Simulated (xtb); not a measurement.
Intended: C3H6NO, charge -1, singlet, at a GFN2-xTB geometry (a state made from the parent by changing its charge), GFN2-xTB with ALPB(water) run with xtb.

Input for xtb:
```
$ xtb mol.xyz --gfn 2 --chrg -1 --uhf 0 --alpb water --json

# file mol.xyz
11
C     1.68678221    0.21314574    0.65916196
N     0.86604751    0.17831279   -0.50906483
C    -0.41382193   -0.03249185   -0.40533922
C    -1.05535218   -0.24901180    1.01067018
O    -1.19631131   -0.07727403   -1.37673486
H     2.71967442    0.40255005    0.33823594
H     1.41786124    1.01337408    1.37726262
H     1.69410002   -0.73363008    1.23528212
H    -2.12635481   -0.40896430    0.89505727
H    -0.88923513    0.62520468    1.64312005
H    -0.61353639   -1.11838423    1.50141710
```

The log (banner, timings and long lists left out):

```
########################################################################
[ERROR] Program stopped due to fatal error
-2- reading geometry input 'mol.xyz' failed
-1- Error: Atom number missmatch in xyz file
 --> mol.xyz:1:1-2
  |
1 | 11
  | ^^ found 10 atoms in input
  |
########################################################################
```

Q: Diagnose this run.

A: The XYZ file lacks its comment line. The program stops before any SCF cycle: `-1- Error: Atom number missmatch in xyz file`. Mend: add the second line.
```diff
 11
+
```
The mended run converges to -16.76245 Eh.
